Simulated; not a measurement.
Reactions of C₃H₁₁BSi, SMILES `CCBC[SiH3]`.

Gas-phase electronic energies from the program, PBE0-D4/def2-TZVP geometries. CBS: MP2 limit from def2 TZ/QZ plus the TZ coupled-cluster correction, frozen cores. This one scheme is used for every species. Double bonds are as drawn, so ΔE can hold a change between cis and trans. For Ga, Ge outer-core shells are correlated without core-valence functions, which leaves a few kJ/mol of doubt a bond. Scalar relativity is left out up to krypton. One conformer a species, not always the lowest.

Order these by ΔE at CCSD(T)/CBS, lowest first. (Estimate.)
A. `CCBC[SiH3]` → `BC[SiH3]` + ethylene
B. `CCBC[SiH3]` + `[SiH3]S` → `CCBS[SiH3]` + `C[SiH3]`
C. `CCBC[SiH3]` + `[NH2][AlH][OH]` → `[OH][AlH][NH][SiH3]` + `CBCC`
D. `CCBC[SiH3]` + `C#CC[SiH2][GaH2]` → `C#CCBCC` + `[SiH3]C[SiH2][GaH2]`
E. `CCBC[SiH3]` + `[SiH3]N[CH2][GeH3]` → `CCBN[SiH3]` + `[SiH3]C[CH2][GeH3]`
F. `CCBC[SiH3]` → `CB(C)C[SiH3]`
G. `CCBC[SiH3]` + `C/N=[CH]\[GeH3]` → `[SiH3]/N=[CH]\[GeH3]` + `CCBCC`
H. `CCBC[SiH3]` → `B[Si](C)(C)C`

E (-1.55 eV), B (-0.75 eV), F (-0.61 eV), C (-0.41 eV), G (-0.22 eV), H (+0.07 eV), D (+0.21 eV), A (+1.54 eV).

Largest T1 diagnostic: 0.013, for `C#CC[SiH2][GaH2]`.

Wall-clock times of runs on species here: PBE0-D4/def2-TZVP vibrational analysis (16 runs), 12 s to 6.5 min each. They ran on 2 to 4 threads of various AMD EPYC, Arm Neoverse and Intel Xeon processors (where recorded). Some shared hosts; development build.
